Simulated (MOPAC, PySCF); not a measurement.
The same groups moved round the core (azulene boryl). All species are isolated molecules in the gas phase. One relaxed conformer stands for each flexible species; it need not be the lowest. Strings in code marks are SMILES.

Quantity: electronic energy of isomers of C10H9B relative to `Bc1ccc2cccccc1-2`, in kcal/mol. Semi-empirical values (MOPAC) are differences of heats of formation.

Level 1: PBE/6-31G* // PBE0-D3(BJ)/def2-SVP (PySCF)
Level 2: HF/6-31G* // PBE0-D3(BJ)/def2-SVP (PySCF)
Level 3: HF/STO-3G // PBE0-D3(BJ)/def2-SVP (PySCF)
Level 4: PM3 // PBE0-D3(BJ)/def2-SVP (MOPAC)

| species | level 1 | level 2 | level 3 | level 4 |
|---|---|---|---|---|
| `Bc1cc2cccccc-2c1` | ___ | 5.87 | 6.04 | ___ |
| `Bc1cccc2cccc-2c1` | 5.70 | 5.77 | ___ | 4.16 |
| `Bc1ccccc2cccc1-2` | 12.2 | 13.3 | 12.7 | 11.4 |
| `Bc1ccc2cccc-2cc1` | 9.21 | 9.99 | ___ | 8.43 |

Q: Complete the blanks.

A: 
- `Bc1cc2cccccc-2c1`, level 1: 6.50
- `Bc1cc2cccccc-2c1`, level 4: 4.85
- `Bc1cccc2cccc-2c1`, level 3: 6.60
- `Bc1ccc2cccc-2cc1`, level 3: 10.4
